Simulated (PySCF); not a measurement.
C2H2ClF, SMILES C=C(Cl)F.

Geometry: TPSSh-D3(BJ)/def2-SVP.

Two levels are set side by side: PBE/def2-TZVPD (PySCF) and CAM-B3LYP/def2-TZVPD (PySCF). Same geometry, gas phase. Differences are taken from unrounded values.

| quantity | CAM-B3LYP |
|---|---|
| orbital gap (eV) | 9.75 |
| highest occupied level (eV) | -9.06 |
| lowest empty level (eV) | 0.70 |
| dipole moment (D) | 1.40 |
| mean polarisability (bohr³) | 41.9 |

What does PBE give, and how far is it from CAM-B3LYP? (Estimate from the structure and the level; the computed values follow.)


```tsv
quantity	PBE	PBE minus CAM-B3LYP
orbital gap (eV)	5.16	-4.60
highest occupied level (eV)	-6.48	2.58
lowest empty level (eV)	-1.32	-2.02
dipole moment (D)	1.20	-0.20
mean polarisability (bohr³)	43.4	1.5
```

Without exact exchange PBE keeps part of each electron's self-repulsion, which lifts occupied levels and narrows the gap. Loosely held outer electrons make PBE densities more polarisable. Differences between two approximate levels are no errors against the true value.

Rough cost on one machine, each run with all the roots and properties that it gave: CAM-B3LYP against PBE within a factor of 2.
